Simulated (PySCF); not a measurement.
NMR parameters of trans-RuCl2(CO)4

trans-RuCl2(CO)4, C4Cl2O4Ru.

Geometry:
```csv
atom,x (Å),y (Å),z (Å)
Ru1,0.008,-0.008,0.003
Cl2,0.055,-0.002,2.407
Cl3,-0.041,-0.007,-2.401
C4,1.965,-0.020,-0.036
O5,3.095,-0.027,-0.060
C6,-1.949,0.003,0.031
O7,-3.079,0.008,0.041
C8,0.021,1.949,0.002
O9,0.032,3.079,0.000
C10,-0.002,-1.966,0.015
O11,-0.007,-3.096,0.028
```

GIAO calculations in PySCF on the PBE0-D3(BJ)/def2-SVP structure: isolated species, scalar relativity only through the core potential, equivalent atoms averaged; basis pcSseg-1 (def2-TZVP on Ru).

(1) Give the isotropic shieldings (ppm) with PBE0, wB97X-D.

(2) And the chemical shifts, against references computed in the same way?

(3) Which part of the shielding of Cl2/Cl3 depends on the functional?

Results:

(1) 
```json
{"atoms": "Cl2/Cl3", "environment": "chlorine bonded to Ru", "PBE0": "1463", "wB97X-D": "1510"}
{"atoms": "O5/O7/O9/O11", "environment": "oxygen bonded to C", "PBE0": "-87.3", "wB97X-D": "-91.6"}
{"atoms": "C4/C6/C8/C10", "environment": "carbon bonded to O, Ru", "PBE0": "-24.4", "wB97X-D": "-27.3"}
{"atoms": "HOMO–LUMO gap (eV)", "environment": "–", "PBE0": "4.79", "wB97X-D": "8.40"}
```

(2) 
| atoms | nucleus, reference | PBE0 | wB97X-D |
| --- | --- | --- | --- |
| Cl2/Cl3 | 35Cl, HCl | -520 | -571 |
| O5/O7/O9/O11 | 17O, H2O | 421.8 | 424.8 |
| C4/C6/C8/C10 | 13C, TMS | 208.8 | 211.8 |

(3) Diamagnetic: PBE0 1145, wB97X-D 1145 ppm; paramagnetic: PBE0 318, wB97X-D 365 ppm. The diamagnetic part, set mainly by inner electrons, hardly moves; the paramagnetic part goes with low-lying magnetically allowed excitations and carries the spread.

Ru is described by an effective core potential, so it has no shielding of its own here; spin–orbit effects on the atoms bonded to it, which can be large, are absent, and the values of these neighbours are rough. Unscaled 17O shifts of doubly bonded oxygen tend to come out too high, by tens of ppm or more. Experimental scales use liquid or dissolved standards, which lie at an offset from isolated H2O (liquid H2O: subtract about 36 ppm).

Wall times with 11 atoms in the input: wB97X-D/pcSseg-1 Ru:def2-TZVP NMR shielding, 1.7 min; PBE0/pcSseg-1 Ru:def2-TZVP NMR shielding, 2 min. They ran on one thread of Intel Xeon at 2.7 GHz. The times give a sense of scale, and aren't a controlled comparison. The hosts were shared with other jobs.
